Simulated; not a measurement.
Ac XXXVI, 54 electrons, occupied as [Kr] 4d10 4f8 (the NIST ground configuration).

All-electron calculation, scalar-relativistic Kohn-Sham, PBE, spin-polarised, spherical densities, finite nucleus; open shells are filled with parallel spins first (spin-orbit coupling, left out, can overturn this in heavy ions); Fermi nuclear charge, rms radius 5.6697 fm. Program: a radial shooting solver on a logarithmic mesh with Libxc functionals.

Energy parts (eV):
total: -681417.31
kinetic: 792686.39
electron-nucleus: -1647859.16
Hartree: 184519.92
exchange-correlation: -10764.45

Orbitals (lengths in bohr, moments of r in powers of bohr; r(max) is where P^2 peaks):
| orbital | occ. | eigenvalue (eV) | r(max) |
|---|---|---|---|
| 1s down | 1 | -108242.8 | 0.008618 |
| 1s up | 1 | -108242.8 | 0.008618 |
| 2s up | 1 | -20998.16 | 0.05080 |
| 2s down | 1 | -20997.85 | 0.05080 |
| 2p up | 3 | -17843.78 | 0.04302 |
| 2p down | 3 | -17843.52 | 0.04302 |
| 3s up | 1 | -6155.167 | 0.1434 |
| 3s down | 1 | -6146.926 | 0.1433 |
| 3p up | 3 | -5269.793 | 0.1453 |
| 3p down | 3 | -5261.164 | 0.1451 |
| 3d up | 5 | -4463.656 | 0.1186 |
| 3d down | 5 | -4457.023 | 0.1184 |
| 4s up | 1 | -2373.657 | 0.3153 |
| 4s down | 1 | -2361.766 | 0.3155 |
| 4p up | 3 | -2071.169 | 0.3332 |
| 4p down | 3 | -2060.079 | 0.3335 |
| 4d up | 5 | -1759.449 | 0.3328 |
| 4d down | 5 | -1748.436 | 0.3331 |
| 4f up | 7 | -1438.799 | 0.2828 |
| 4f down | 1 | -1426.060 | 0.2835 |

The highest occupied level is 4f down at -1426.1 eV. Spin moment in Bohr magnetons: 6. For comparison, the ionisation energy in NIST's Atomic Spectra Database is 1460 eV (theoretical). In exact Kohn-Sham theory the highest level is minus the ionisation energy, but local and semilocal functionals leave it too shallow, through self-interaction and a potential that decays too fast; potentials with the right tail come closer. Summed over all electrons, <r^2> = 4.035 bohr^2, which gives a Langevin (diamagnetic) susceptibility term of -3.2 x 10^-6 cm^3/mol. The spin density at the nucleus is -88.3 e/bohr^3 (1s 0.2, 2s -18.9, 3s -181.3, 4s 111.7). The electron density at the nucleus is 5.302e+06 e/bohr^3 (large components only).

Cost: the run behind this took 0.2 s (wall time) on one thread (processor not recorded).
